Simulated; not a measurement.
Results of a calculation; reference values are marked as such.
Nb III, 39 electrons, occupied as [Ar] 3d10 4p6 4d3 5s2 (not the ground configuration).

Level of theory: Dirac Kohn-Sham, BP86, spin-unpolarised, spherical densities, finite nucleus; open shells fill j = l - 1/2 first; Fermi nuclear charge, rms radius 4.324 fm (a radial shooting solver on a logarithmic mesh with Libxc functionals).

Energy parts (eV):
total: -103825.308
kinetic: 107467.515
electron-nucleus: -249489.851
Hartree: 41420.644
exchange-correlation: -3223.616

Orbitals (lengths in bohr, moments of r in powers of bohr):
orbital  occ.  eigenvalue (eV)      <r^4>     <r^2>  small-component weight
1s1/2       2        -18840.13  7.983e-06  0.001757                2.23e-02
2s1/2       2        -2665.140   0.001490   0.02938                4.56e-03
2p1/2       2        -2448.889  0.0009944   0.02223                4.56e-03
2p3/2       4        -2353.041   0.001107   0.02361                4.42e-03
3s1/2       2        -473.6758    0.07838    0.2247                1.20e-03
3p1/2       2        -392.2304    0.08200    0.2237                1.15e-03
3p3/2       4        -376.6787    0.08974    0.2343                1.11e-03
3d3/2       4        -232.8403    0.09670    0.2227                9.96e-04
3d5/2       6        -229.9408    0.09957    0.2262                9.85e-04
4p1/2       2         -64.9372      4.461     1.698                2.40e-04
4p3/2       4         -62.5720      4.856     1.772                2.32e-04
4d3/2       3         -27.7586      16.25     3.057                1.43e-04
4d5/2       0         -27.4838      16.70     3.099                1.42e-04
5s1/2       2         -20.7901      108.0     8.645                5.86e-05

The highest occupied level is 5s1/2 at -20.790 eV. The configuration is held as typed, so some empty levels lie below it. The density falls to 0.001 e/bohr^3 at r = 4.25 bohr. The electron density at the nucleus is 8.235e+04 e/bohr^3.

Cost: the calculation behind this needed 0.15 s on one thread (processor not recorded).
